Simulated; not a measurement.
Results of a calculation; reference values are marked as such.
Cm LXXIX, 18 electrons, occupied as [Ar].

Level of theory: non-relativistic Kohn-Sham, LDA (Slater exchange, Perdew-Wang correlation), spin-unpolarised, spherical densities, point nucleus; relativity is left out, which matters for an element this heavy (a radial shooting solver on a logarithmic mesh with Libxc functionals).

Energy parts (eV):
| part | energy |
|---|---|
| total | -567273.06 |
| kinetic | 567219.58 |
| electron-nucleus | -1178701.88 |
| Hartree | 49697.83 |
| exchange-correlation | -5488.58 |

Orbitals (lengths in bohr, moments of r in powers of bohr):
| orbital | occ. | eigenvalue (eV) | <r^4> | <1/r> | <r^2> |
|---|---|---|---|---|---|
| 1s | 2 | -116486.5 | 2.762e-07 | 95.41 | 0.0003314 |
| 2s | 2 | -25764.78 | 0.00004083 | 22.89 | 0.004968 |
| 2p | 6 | -25244.91 | 0.00002511 | 22.89 | 0.003637 |
| 3s | 2 | -10582.32 | 0.001017 | 9.689 | 0.02655 |
| 3p | 6 | -10375.06 | 0.0008477 | 9.652 | 0.02378 |

The highest occupied level is 3p at -10375.1 eV. For comparison, the ionisation energy in NIST's Atomic Spectra Database is 10760 eV (theoretical). In exact Kohn-Sham theory the highest level is minus the ionisation energy, but local and semilocal functionals leave it too shallow, through self-interaction and a potential that decays too fast; potentials with the right tail come closer. The density falls to 0.001 e/bohr^3 at r = 0.46 bohr. The electron density at the nucleus is 6.374e+05 e/bohr^3. Summed over all electrons, <r^2> = 0.2282 bohr^2, which gives a Langevin (diamagnetic) susceptibility term of -0.181 x 10^-6 cm^3/mol. Virial ratio -V/T = 2.00009.

Timing: the run behind this took 0.04 s of wall time on one thread (processor not recorded).
